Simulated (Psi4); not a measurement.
C₄H₇, charge -1, singlet, at a GFN2-xTB geometry (a gas-phase anion, which may not be bound at this level).

The Psi4 input:
```
memory 2 GB

molecule mol {
-1 1
C    -0.017079    0.137684    1.567119
C    -0.002588    0.015899    0.238727
H    -0.019375   -0.900336    2.055516
C     0.003309    1.253666   -0.640106
H    -0.005779    2.152562   -0.023252
H     0.893269    1.292935   -1.287774
H    -0.872859    1.287990   -1.306587
C     0.010311   -1.253978   -0.638358
H     0.006195   -2.152814   -0.015777
H    -0.867325   -1.302457   -1.302631
H     0.902155   -1.297503   -1.283782
}

set {
  basis 3-21g
  reference rks
}

energy('b3lyp')
print_variables()
```

Question: What is the computed total energy (B3LYP/3-21G (Psi4))?

Answer: -155.6708 Eh

Question: What is the computed nuclear repulsion energy (B3LYP/3-21G)?

Answer: 111.0760 Eh

Question: Predict the number of basis functions from B3LYP/3-21G.

Answer: 50

A gas-phase anion may not be bound at this level; its values then depend on the basis.
